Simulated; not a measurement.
Reactions of C2H11GaGeOSi (`C[CH]([GaH2])O[SiH2][GeH3]`).

Program: an electronic-structure code. Geometries: PBE0-D4/def2-TZVP. ΔE: electronic, gas phase. CBS: MP2 limit from def2 TZ/QZ plus the TZ coupled-cluster correction, frozen cores. This one scheme is used for every species, atoms too. No spin–orbit coupling; open shells (•) take unrestricted orbitals. Spin–orbit coupling would lower the free atoms: a little for C, O, Si; clearly for Ga, Ge. Bonds to Ga, Ge are less sure, by a few kJ/mol each and by 10 to 20 or more in all where they break to atoms, as the def2 sets lack core-valence functions. Scalar relativity is left out up to krypton. One conformer a species, not always the lowest. Close contacts that the SMILES don't draw, and that count in the energies: O···Ga 2.40 Å in `C[CH]([GaH2])O[SiH2][GeH3]`; Ga···O 2.32 Å in `C[CH](O)[GaH2]`; Ga···N 2.54 Å in `C[CH](N)[GaH2]`.

(1) Order these by ΔE at CCSD(T)/CBS, lowest first. (An estimate is asked.)
A. `C[CH]([GaH2])O[SiH2][GeH3]` + `C=N` → `C=N[SiH2][GeH3]` + `C[CH](O)[GaH2]`
B. `C[CH]([GaH2])O[SiH2][GeH3]` + `BO` → `BO[SiH2][GeH3]` + `C[CH](O)[GaH2]`
C. `C[CH]([GaH2])O[SiH2][GeH3]` + NH₃ → `C[CH](N)[GaH2]` + `O[SiH2][GeH3]`
D. `C[CH]([GaH2])O[SiH2][GeH3]` → 2 C• + Ga• + Ge• + 11 H• + O• + Si•
E. `C[CH]([GaH2])O[SiH2][GeH3]` + `[NH2][AlH2]` → `[AlH2][NH][SiH2][GeH3]` + `C[CH](O)[GaH2]`
F. `C[CH]([GaH2])O[SiH2][GeH3]` + `CCl` → `ClC[SiH2][GeH3]` + `C[CH](O)[GaH2]`

Largest T1 diagnostic: 0.014, for `C[CH](N)[GaH2]`.

Results:

(1) C (-2.0 kJ/mol), B (+8.5 kJ/mol), E (+35.2 kJ/mol), A (+53.7 kJ/mol), F (+93.3 kJ/mol), D (+5482.9 kJ/mol).

Wall times of runs on species here (4 to 17 atoms): PBE0-D4/def2-TZVP relaxation (13 runs), 2.4 to 89 s each on 2 to 4 threads, plus one NVIDIA H100 GPU for 3 of the runs; PBE0-D4/def2-TZVP vibrational analysis (9 runs), 7.5 s to 3.3 min each on 2 to 4 threads, plus one NVIDIA H100 GPU for 2 of the runs. They ran on various AMD EPYC, Arm Neoverse and Intel Xeon processors (where recorded). Some hosts and some GPUs were shared with other jobs. The program was a development build.
